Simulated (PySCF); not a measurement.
**Correlation energy of Cr²⁺ (chromium, charge +2)**

[Ar] 3d3 4s1, high-spin 5F determinant (an excited configuration). All numbers are calculated (PySCF 2.14, the spin-free X2C one-electron Hamiltonian (Gaussian nucleus), in ANO-RCC-VTZP (6s5p3d2f1g, 59 functions)). Frozen: [Ar]; 4 electrons correlated.

```tsv
level	correlation energy (mhartree)
CCSD	-30.90
(T)	-0.17
CCSD(T)	-31.07
```

Diagnostics: T1 = 0.0036, D1 = 0.0074, largest double amplitude 0.017.

Question: Is a single reference adequate?

Answer: Yes: T1 lies below 0.03 and no double amplitude reaches 0.07.

The PySCF run behind this took 2.5 s of wall time on one thread of Arm Neoverse V1. The host was shared, so the time is rough. Work shared with other runs, such as the integrals, isn't counted.
